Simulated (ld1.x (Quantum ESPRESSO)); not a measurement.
## Scattering properties, TM potential for Ga

gallium, norm-conserving Troullier–Martins (Kleinman–Bylander form), made with ld1.x (Quantum ESPRESSO) 7.5 (PBE, non-relativistic). Core [Ar], reference 3d10 4s1 4p0 (charge +2). Waves: 4s (bound): rc 1.75 bohr; 4p (bound, empty): rc 1.60 bohr; 3d (bound): rc 0.65 bohr. Local part: the d channel. Core correction: none.

The phase is arctan(r·u′/u) with u = r·R(r), unwrapped; energies in Ry, scanned from -5 to 5 Ry. A pole is an energy at which the radial function vanishes at the test radius. The pseudo phase is shifted by a multiple of π to meet the all-electron one at the reference energy, and phase errors are pseudo minus all-electron; the curves can meet again beyond the range given. Levels narrower than the energy grid can be missing from the lists of poles.

```tsv
channel	radius (bohr)	reference energy (Ry)	poles, all-electron	poles, pseudo	unbroken range about the reference energy with phases within 0.05 rad	phase error 1 Ry above the reference energy (rad)
s	1.91	-1.88	2.12	2.49	the whole range	+0.029
p	1.91	-1.30	3.61	2.35	below 1.0	-0.027
d	1.91	-2.93	-2.73	-2.73	the whole range	+0.000
```

Note: ghost states, extra bound levels that the all-electron valence spectrum of the same l lacks: s at -957.6 eV, p at -363.6 eV, s at -25.0 eV. A true bound ghost makes a file unfit for plane-wave use.

Phases in the s channel:

```csv
E (Ry),all-electron,pseudo
-5.00,1.208,1.199
-4.48,1.159,1.147
-3.96,1.088,1.074
-3.44,0.977,0.959
-2.92,0.786,0.763
-2.40,0.420,0.397
-1.88,-0.209,-0.209
-1.36,-0.793,-0.767
-0.84,-1.115,-1.087
-0.32,-1.287,-1.261
0.20,-1.390,-1.366
0.72,-1.458,-1.436
1.24,-1.508,-1.487
1.76,-1.548,-1.527
2.28,-1.580,-1.559
2.80,-1.609,-1.587
3.32,-1.635,-1.612
3.84,-1.660,-1.635
4.36,-1.686,-1.659
4.88,-1.714,-1.683
```

The run behind this took 1.7 s of wall time on one thread (processor not recorded).
